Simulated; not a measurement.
Values are calculated unless marked as measured or tabulated.
Initial-state core-level shifts of neutral meitnerium when its valence configuration changes from [Rn] 5f14 6d7 7s2. Code: a radial shooting solver on a logarithmic mesh with Libxc functionals. Model: Dirac Kohn-Sham, PBE, spin-unpolarised, spherical densities, point nucleus; open shells fill j = l - 1/2 first. Shifts are changes of the shell-averaged eigenvalues in eV (positive: less bound).

| valence | 2p | 3s | 3p | 4f |
|---|---|---|---|---|
| 5f14 6d6 7s2 7p1 | -2.676 | -2.684 | -2.683 | -2.680 |
| 5f14 6d8 7s1 | +1.225 | +1.228 | +1.227 | +1.221 |
| 5f14 6d7 7s1 7p1 | -1.268 | -1.275 | -1.275 | -1.281 |
| 5f14 6d5.5 7s2 7p1.5 | -4.042 | -4.052 | -4.051 | -4.044 |
| 5f13 6d7 7s2 7p1 | -10.751 | -11.518 | -11.516 | -11.355 |
| 5f14 6d7.5 7s1.5 | +0.633 | +0.634 | +0.634 | +0.630 |
| 5f14 6d5 7s2 7p2 | -5.427 | -5.439 | -5.437 | -5.427 |
| 5f13.5 6d7.5 7s2 | -3.934 | -4.308 | -4.308 | -4.235 |
| 5f13.5 6d7 7s2 7p0.5 | -5.307 | -5.685 | -5.684 | -5.609 |

Cost: 10 timed runs behind this needed 0.22 to 0.24 s of wall time each (median 0.23 s), on one thread (processor not recorded).
